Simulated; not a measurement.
## A relaxation, step by step

C₃H₁₀Si, closed shell, PBE0-D4/def2-TZVP. Settings:

```yaml
hamiltonian: {xc: pbe0, dispersion: d4}
relax: {f_tol: 0.005, max_steps: 200}
```

Start, a step off a saddle point along its unstable mode:

```xyz
14
angstrom
Si -0.5544 0.8258 0.9256
C 0.9379 -0.3106 0.2293
C 1.2148 -0.2113 -1.2720
C -1.9302 -0.2047 0.3611
H -0.6542 -0.7567 0.2403
H -0.3724 0.7783 2.3901
H -0.1519 2.0900 0.3177
H 1.5996 0.2886 0.8072
H 1.1180 -1.3436 0.5784
H 0.5550 -0.8546 -1.8721
H 1.0714 0.8070 -1.6194
H 2.2423 -0.4953 -1.5274
H -2.3756 -0.0515 -0.6327
H -2.7005 -0.5613 1.0740
```

```
               step  energy less the last (meV)  largest force component (eV/Å)
                  1                      3009.9                           4.150
                  2                      1809.6                           4.118
                  3                       966.6                           1.729
                  4                       512.9                           0.888
                  5                       262.8                           0.630
                  6                       125.7                           0.623
                  7                        60.5                           0.129
                  8                        34.0                           0.093
                  9                        14.7                           0.053
10 (rejected trial)                        20.6                           0.629
                 11                         7.7                           0.030
                 12                         4.3                           0.181
                 13                         1.5                           0.073
                 14                         0.5                           0.021
                 15                         0.1                           0.021
                 16                         0.0                           0.007
                 17                         0.0                           0.004
                 18                         0.0                           0.002
```

Step 11, positions (Å) and forces (eV/Å):

```tsv
atom	x	y	z	Fx	Fy	Fz
Si1	-0.389	0.617	0.931	0.006	0.020	-0.006
C2	1.208	-0.104	0.258	0.009	-0.005	-0.009
C3	1.276	-0.158	-1.265	-0.003	0.001	0.002
C4	-1.885	-0.313	0.295	-0.021	-0.022	-0.006
H5	-1.735	-1.394	0.368	-0.011	0.027	0.017
H6	-0.358	0.566	2.420	0.001	-0.002	0.020
H7	-0.496	2.052	0.531	-0.003	-0.003	0.008
H8	2.040	0.485	0.658	0.009	-0.002	-0.006
H9	1.322	-1.109	0.680	0.006	-0.008	-0.008
H10	0.466	-0.766	-1.681	0.009	0.010	0.001
H11	1.193	0.839	-1.705	-0.008	-0.005	0.006
H12	2.217	-0.591	-1.613	0.000	0.003	0.000
H13	-2.082	-0.068	-0.751	0.001	-0.022	0.010
H14	-2.776	-0.057	0.874	0.003	0.006	-0.030
```

Last step (18):

| atom | x (Å) | y (Å) | z (Å) |
| --- | --- | --- | --- |
| Si1 | -0.3862 | 0.5973 | 0.9311 |
| C2 | 1.2041 | -0.1289 | 0.2444 |
| C3 | 1.2840 | -0.1112 | -1.2795 |
| C4 | -1.8946 | -0.3310 | 0.3225 |
| H5 | -1.8491 | -1.3833 | 0.6143 |
| H6 | -0.3456 | 0.5610 | 2.4217 |
| H7 | -0.4877 | 2.0277 | 0.5165 |
| H8 | 2.0426 | 0.4294 | 0.6751 |
| H9 | 1.3035 | -1.1541 | 0.6192 |
| H10 | 0.4835 | -0.7035 | -1.7305 |
| H11 | 1.1958 | 0.9058 | -1.6714 |
| H12 | 2.2319 | -0.5197 | -1.6394 |
| H13 | -1.9735 | -0.2844 | -0.7662 |
| H14 | -2.8087 | 0.0949 | 0.7422 |

The run took about 47 s on 4 CPU threads of an Arm Neoverse V2 (shared host).
